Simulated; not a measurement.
`[F][Al]([F])[SiH3]` + `NC(O)(O)F` → `OC(O)(F)N[SiH3]` + `[F][AlH][F]`  (cleavage of the Si–Al bond)

Computed with an electronic-structure code on PBE0-D4/def2-TZVP structures; ΔE is electronic, products minus reactants. CBS: MP2 limit from def2 TZ/QZ plus the TZ coupled-cluster correction, frozen cores. This one scheme is used for every species. DFT in def2-TZVPP. Each species was taken in one conformer, which may not be the lowest.

| level | ΔE (eV) |
| --- | --- |
| ωB97X-V | -0.31 |
| PBE0 | -0.14 |
| HF/def2-TZVPP | -0.41 |
| CCSD/def2-TZVPP | -0.34 |

**Question.** What does CCSD(T)/CBS give? (An estimate is asked.)

**Answer.** The calculation gave: -0.34 eV. The listed levels differ from it by 0.03, 0.20, -0.07, 0.00 eV.

Largest T1 diagnostic among the species: 0.014.

The D4 term adds −0.06 eV with B3LYP and −0.03 eV with PBE0; it sums over pairs of atoms, weighted by their polarisabilities, and B3LYP, whose exchange is more repulsive, gets the larger term. From PBE to PBE0 (25 % exact exchange), in def2-TZVPP and without D4, ΔE moves by −0.07 eV.

B3LYP here is the variant with VWN-RPA as its local correlation; programs differ in this.

CCSD(T)/CBS has its own doubt, a few kJ/mol and more with outer-core shells, so smaller differences from it don't rank the levels.

Wall-clock times of runs on species here (4 to 12 atoms): PBE0-D4/def2-TZVPP single point (4 runs), 1.6 to 3.8 s each; CCSD(T)/def2-TZVPP single point (4 runs), 8.1 s to 6.2 min each. They ran on 2 to 4 threads of AMD EPYC 7B13 or Arm Neoverse V1 (where recorded). Some hosts were shared, so the times are rough. The program was a development build.
